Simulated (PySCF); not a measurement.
This PySCF input asks for the NMR shieldings of `C[C@H]1CSCBS1`, C₄H₉BS₂; the geometry comes from GFN2-xTB.

```python
import basis_set_exchange as bse
import numpy as np
from pyscf import gto, dft
from pyscf.prop import nmr

atoms = """
C     2.344384    0.316741    0.337329
C     0.932299    0.294757   -0.228338
C     0.320168   -1.090586   -0.152555
S    -1.183781   -1.235274   -1.164777
C    -2.320594   -0.210671   -0.158117
B    -1.740136    1.040581    0.604530
S    -0.066234    1.538095    0.722061
H     2.343825   -0.029643    1.368506
H     2.739296    1.328999    0.314734
H     2.994371   -0.327936   -0.250616
H     0.934883    0.639978   -1.265396
H     1.013138   -1.824249   -0.566007
H     0.076856   -1.365323    0.875355
H    -2.805015   -0.886834    0.553743
H    -3.097928    0.101811   -0.858023
H    -2.493131    1.718498    1.191407
"""
names = dict.fromkeys(["C", "S", "B", "H"], "pcSseg-1")
basis = {el: gto.basis.parse(bse.get_basis(n, elements=[el], fmt="nwchem")) for el, n in names.items()}
mol = gto.M(atom=atoms, basis=basis, charge=0, verbose=0)
mf = dft.RKS(mol, xc="PBE0")
mf.grids.level = 2
mf.grids.alignment = dft.numint.BLKSIZE   # the property module wants whole blocks of grid points
mf.conv_tol = 1e-9
mf.kernel()

calc = nmr.RKS(mf)   # GIAO
C = mf.mo_coeff
Co = C[:, mf.mo_occ > 0]
resp = mf.gen_response(singlet=True, hermi=2)
def vind(x):   # induced exchange potential for any number of trial vectors
    d = np.einsum("pi,xij,qj->xpq", C, 2 * x.reshape(-1, C.shape[1], Co.shape[1]), Co, optimize=True)
    return np.einsum("xpq,pi,qj->xij", resp(d - d.transpose(0, 2, 1)), C, Co, optimize=True).ravel()
mo1, _ = nmr.rhf.solve_mo1(calc, with_cphf=vind)
sigma = calc.kernel(mo1)
for i, s in enumerate(sigma):   # ppm
    w = np.linalg.eigvalsh((s + s.T) / 2)
    print("%2d %-2s iso %8.1f  s11 %8.1f  s22 %8.1f  s33 %8.1f" % (i, mol.atom_pure_symbol(i), w.mean(), *w))
```

Question: Give the expected output.

Answer: 
```
 0 C  iso    161.8  s11    141.2  s22    157.9  s33    186.2
 1 C  iso    140.9  s11    127.4  s22    143.1  s33    152.2
 2 C  iso    144.1  s11    132.1  s22    144.3  s33    156.0
 3 S  iso    527.2  s11    422.3  s22    476.3  s33    682.8
 4 C  iso    159.6  s11    145.7  s22    159.0  s33    174.1
 5 B  iso     37.0  s11    -34.4  s22     19.6  s33    125.7
 6 S  iso    327.2  s11    105.2  s22    364.8  s33    511.5
 7 H  iso     30.6  s11     26.9  s22     28.6  s33     36.3
 8 H  iso     30.2  s11     25.3  s22     28.1  s33     37.2
 9 H  iso     30.3  s11     25.6  s22     27.9  s33     37.5
10 H  iso     28.6  s11     24.7  s22     27.9  s33     33.1
11 H  iso     29.1  s11     23.1  s22     29.3  s33     35.0
12 H  iso     29.4  s11     24.6  s22     29.4  s33     34.1
13 H  iso     28.6  s11     22.2  s22     27.2  s33     36.5
14 H  iso     29.3  s11     23.7  s22     27.2  s33     36.9
15 H  iso     24.8  s11     22.9  s22     25.2  s33     26.5
```

These numbers come from an equivalent density-fitted implementation of the same equations, which agrees with the script to about 0.01 ppm for H and up to a few tenths of a ppm for heavy atoms, so last digits may differ.

Size and cost of the density-fitted run: 178 basis functions, 60 s wall time on 1 thread of an Arm Neoverse N1, shared host; peak memory 0.81 GiB.
